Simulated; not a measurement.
Rf+, configuration [Rn] 5f14 6d1 7s2. Method: scalar-relativistic Kohn-Sham, PBEsol, spin-polarised, spherical densities, point nucleus; open shells are filled with parallel spins first (spin-orbit coupling, left out, can overturn this in heavy ions); computed with a radial shooting solver on a logarithmic mesh with Libxc functionals. Some entries of the table are withheld. Estimate them.

orbital,occ.,eigenvalue (eV),<r^2> (bohr^2)
1s down,1,-158275.6,0.0001798
1s up,1,-158275.6,0.0001798
2s up,1,-31109.11,0.002644
2s down,1,-31109.09,0.002644
2p up,3,-24413.71,0.002578
2p down,3,-24413.69,0.002578
3s up,1,-8155.660,0.01706
3s down,1,-8155.658,0.01706
3p up,3,-6349.735,0.01950
3p down,3,-6349.733,0.01950
3d up,5,-5096.606,0.01646
3d down,5,-5096.598,0.01646
4s up,1,-2228.455,0.07687
4s down,1,-2228.445,0.07687
4p up,3,-1643.124,0.09392
4p down,3,-1643.114,0.09392
4d up,5,-1165.614,0.1013
4d down,5,-1165.602,0.1013
4f up,7,-695.2402,0.09409
4f down,7,-695.2299,0.09409
5s up,1,-534.5825,0.3070
5s down,1,-534.5588,0.3070
5p up,3,-344.6284,0.4038
5p down,3,-344.6102,0.4038
5d up,5,-177.7277,0.5377
5d down,5,-177.7099,0.5376
6s up,1,-86.2513,1.447
6s down,1,-86.0761,1.442
6p up,3,-41.9364,2.386
6p down,3,-41.5483,2.370
5f up,7,-25.8986,1.069
5f down,7,-25.7963,1.061
7s up,1,-12.8253,(1)
7s down,1,-12.2448,(2)
6d up,1,-9.7010,6.949
6d down,0,-9.0955,7.098

Answer. 
(1) 7s up <r^2> (bohr^2): 10.06
(2) 7s down <r^2> (bohr^2): 10.29

The run behind this took 0.67 s (wall time) on one thread (processor not recorded).
